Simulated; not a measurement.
Basis-set extrapolation for CH$_{5}$FO$_{3}$Si (`O[Si](O)(O)CF`) (PBE0-D4/def2-TZVP geometry, frozen core, the Gaussian-basis code of the program). Multiplicity 1, RHF reference.

```json
{"": "HF", "def2-TZVPP": "-654.085789", "def2-QZVPP": "-654.112647"}
{"": "MP2 correlation", "def2-TZVPP": "-1.252597", "def2-QZVPP": "-1.357963"}
{"": "CCSD(T) correlation", "def2-TZVPP": "-1.318268", "def2-QZVPP": "not run"}
```

Energies in hartree. Use E(X) = E(∞) + A·exp(−7.88·√X) for Hartree–Fock and E(X) = E(∞) + B·X^(−2.97) for correlation, with X = 3 and 4, and add CCSD(T) minus MP2 of the smaller set to the MP2 limit.

**Question.** What is the CCSD(T) energy at the basis-set limit?

**Answer.** HF limit: -654.112647 + (-0.026858) × 0.13774 = -654.11635. MP2 limit: -1.357963 + (-0.105366) × 0.74074 = -1.43601. Higher-order term: -1.318268 − (-1.252597) = -0.06567. Total: -655.61803 hartree, 134.3 kcal/mol below CCSD(T)/def2-TZVPP.

Wall times of runs on this molecule (11 atoms): PBE0-D4/def2-TZVPP single point, 3.4 s; CCSD(T)/def2-TZVPP single point, 5.7 min. They ran on 4 threads of Arm Neoverse V1. The hosts were shared with other jobs. The program was a development build.
